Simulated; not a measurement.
Values are calculated unless marked as measured or tabulated.
Species: the nobelium ion No2.5+. Configuration: [Rn] 5f11.5 6d2 (fractional occupations, a model configuration). Level of theory: scalar-relativistic Kohn-Sham, PBE, spin-unpolarised, spherical densities, point nucleus (a radial shooting solver on a logarithmic mesh with Libxc functionals).

Unscreened Slater integrals over Kohn-Sham orbitals (eV).

integral,value
"F0(6d,6d)",11.060
"F2(6d,6d)",5.8882
"F4(6d,6d)",3.9207
"F0(6d,5f)",13.794
"F2(6d,5f)",4.1665
"F4(6d,5f)",2.1163
"G1(6d,5f)",1.9152
"G3(6d,5f)",1.5313
"G5(6d,5f)",1.1811
"F0(6d,6p)",12.902
"F2(6d,6p)",6.1250
"G1(6d,6p)",6.6817
"G3(6d,6p)",4.1895
"F0(6d,6s)",13.503
"G2(6d,6s)",3.0778
"F0(5f,5f)",25.464
"F2(5f,5f)",12.734
"F4(5f,5f)",8.3628
"F6(5f,5f)",6.1607
"F0(5f,6p)",19.150
"F2(5f,6p)",8.1140
"G2(5f,6p)",4.7994
"G4(5f,6p)",3.6242
"F0(5f,6s)",22.459
"G3(5f,6s)",6.6318
"F0(6p,6p)",16.613
"F2(6p,6p)",9.0992
"F0(6p,6s)",18.264
"G1(6p,6s)",11.036
"F0(6s,6s)",20.816

Derived for the open shells (J is the average intra-shell exchange parameter used in DFT+U). 5f: F4/F2 = 0.657, F6/F2 = 0.484, J = (286 F2 + 195 F4 + 250 F6)/6435 = 1.059 eV. 6d: Racah B = F2/49 - 5 F4/441 = 0.07572 eV, C = 35 F4/441 = 0.3112 eV, C/B = 4.11, F4/F2 = 0.666, J = (F2 + F4)/14 = 0.7006 eV.

Run time: the run behind this needed 0.2 s (wall time) on one thread (processor not recorded).
